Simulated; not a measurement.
trans-PdBr2(phosphinine)2 (C₁₀H₁₀Br₂P₂Pd). Total charge 0; singlet. Geometry PBE-D4/def2-SVP, basis def2-TZVP.

Cartesian coordinates in Å:
```
Br 1.826 -1.438 0.840
Br -1.824 1.438 -0.836
C 1.350 1.171 3.149
C 1.392 2.075 4.218
C 0.563 3.206 4.325
C -0.401 3.546 3.360
C -0.641 2.804 2.197
C 0.577 -2.852 -2.154
C 0.332 -3.596 -3.315
C -0.573 -3.212 -4.319
C -1.333 -2.030 -4.258
C -1.275 -1.116 -3.199
P 0.248 1.364 1.826
P -0.233 -1.355 -1.836
Pd 0.012 0.008 -0.008
H 2.021 0.299 3.111
H 2.120 1.885 5.023
H 0.675 3.856 5.206
H -1.007 4.452 3.526
H -1.410 3.112 1.471
H 1.300 -3.194 -1.398
H 0.886 -4.541 -3.446
H -0.693 -3.867 -5.195
H -2.018 -1.808 -5.092
H -1.895 -0.206 -3.195
```

```
run  HOMO (eV)  LUMO (eV)
  A      -6.77      -2.73
  B      -5.44      -3.49
  C      -6.96      -2.73
  D      -5.70      -3.48
```

In the def2 sets Pd takes a core potential; there is no spin–orbit coupling. Single mean-field runs in def2-TZVP are fitted with def2-universal-jkfit. No other spin state of charge 0 was run.

Q: The runs used PBE, PBE0, r2SCAN, r2SCAN0. Estimate which is which.

A: A PBE0 (25 % exact exchange); B PBE (0 % exact exchange); C r2SCAN0 (25 % exact exchange); D r2SCAN (0 % exact exchange). Exact exchange lowers occupied and raises empty levels; among semilocal functionals meta-GGAs tend to open the gap a little, and such runs are hard to tell apart. The gap grows from 1.95 eV (PBE) to 4.22 eV (r2SCAN0). The restricted singlet is unstable towards broken spin symmetry in Hartree–Fock (as tested in another run); at PBE0-D4/def2-TZVP, r2SCAN0-D4/def2-TZVP, r2SCAN-D4/def2-TZVP this wasn't settled.

Wall-clock times with 25 atoms in the input: PBE0-D4/def2-TZVP single point, 4.9 s; r2SCAN-D4/def2-TZVP single point, 5.5 s; r2SCAN0-D4/def2-TZVP single point, 6 s; PBE-D4/def2-TZVP single point, 6 s. They ran on one NVIDIA H100 GPU, with 2 threads of AMD EPYC 7R13. This isn't a like-for-like benchmark. The hosts and some GPUs were shared with other jobs. The program was a development build.
